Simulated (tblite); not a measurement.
C2H9B3FN.
Atom-mapped SMILES: `[BH2:1][N:2]([BH:3][F:4])[B:5]([CH3:6])[CH3:7]` (hydrogens: H8, H9 on B1; H10 on B3; H11, H12, H13 on C6; H14, H15, H16 on C7)

Geometry (GFN2-xTB, Å), atoms numbered from 1 in this order:
```xyz
16
C2H9B3FN angstrom
B      1.7118    1.0452   -0.6000
N      0.9609   -0.0017   -0.0065
B      1.6176   -1.1057    0.6005
F      0.8958   -2.0490    1.1960
B     -0.5062    0.0355   -0.0344
C     -1.3081   -1.1789   -0.6446
C     -1.2603    1.2746    0.5869
H      1.1570    1.9385   -1.1126
H      2.8796    0.9831   -0.5939
H      2.7810   -1.2274    0.6469
H     -0.6734   -1.9774   -1.0205
H     -1.9510   -0.8495   -1.4602
H     -1.9726   -1.6112    0.1022
H     -0.7117    2.2062    0.4731
H     -1.3634    1.1121    1.6610
H     -2.2647    1.4146    0.1949
```

Method: GFN2-xTB as coded in tblite; computed harmonic values from a numerical Hessian at the method's own geometry, unscaled. Errors from tens to a few hundred cm⁻¹ against measured bands are possible. Modes of hydrogen on boron can be 10 to 20 % off. One conformer, not necessarily the lowest. The optimisation stopped once no atom felt more than 0.01 eV/Å.

Lowest wavenumbers of the output (negative numbers stand for imaginary wavenumbers):
```
mode    cm-1
  1     -41.5
  2      58.6
  3      75.8
  4     129.3
  5     157.6
  6     200.5
  7     261.3
  8     318.4
  9     337.5
 10     381.9
 11     443.3
 12     519.8
 13     652.9
 14     725.1
 15     750.8
```

**Question.** Is this structure a minimum?

**Answer.** Not by this Hessian. 1 mode is imaginary beyond 20i (42i cm⁻¹), so at this level the point lies at or near a first-order saddle. The curvature is small, so loose convergence or finite differences may be the whole cause.

**Question.** Which atoms move in the imaginary mode?

**Answer.** 42i: H13 (methyl hydrogen) 38 %, H12 (methyl hydrogen) 33 %, H11 (methyl hydrogen) 17 %. These are shares of the mass-weighted motion.

**Question.** What is the remedy?

**Answer.** Step along that mode in both directions, optimise again with tighter thresholds and repeat the frequencies. The zero-point energy of this point (74.9 kcal/mol) counts the 41 real modes alone, and thermal corrections from it aren't those of a minimum.

The run took 1.2 s wall on an Intel Xeon at 2.50 GHz with one thread, shared host with 64 logical CPUs at a one-minute load of 62. The figure is for the frequency step alone.
